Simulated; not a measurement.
The numbers below are computed, except where a source is named.
Polarisability of the radium ion Ra+, [Rn] 7s1, at imaginary frequency. Code: a radial shooting solver on a logarithmic mesh with Libxc functionals. Model: scalar-relativistic Kohn-Sham, LDA (Slater exchange, VWN5 correlation), spin-polarised, spherical densities, finite nucleus; open shells are filled with parallel spins first (spin-orbit coupling, left out, can overturn this in heavy ions); Fermi nuclear charge, rms radius 5.7211 fm. Response by self-consistent Sternheimer equations with the Hartree and adiabatic LDA kernel, the relativistic mass of each level held fixed and spin-orbit coupling left out.

w (hartree)  alpha1(iw) (bohr^3)  alpha2(iw) (bohr^5)
0.00266                    94.54                 2665
0.0143                     93.43                 2545
0.0360                     87.79                 2062
0.0697                     73.90                 1380
0.118                      54.29                878.7
0.186                      36.68                571.7
0.280                      24.69                370.3
0.413                      17.08                233.6
0.605                      11.83                142.7
0.892                      7.818                83.39
1.35                       4.763                45.17
2.12                       2.633                21.73
3.59                       1.273                8.762
6.94                      0.4729                2.668
17.5                      0.1086               0.4641

Static values: alpha1 = 94.58 bohr^3 (14.02 angstrom^3; uncoupled 127.4), alpha2 = 2670 bohr^5, alpha3 = 29820 bohr^7. C6 = 1055, C8 = 103100, triple-dipole C9 = 67050 atomic units. One-pole (London) frequency 4 C6 / (3 alpha1^2) = 0.157 hartree, against 0.301 for minus the highest occupied eigenvalue.

Cost: the run behind this took 4.5 s of wall time on one thread (processor not recorded).
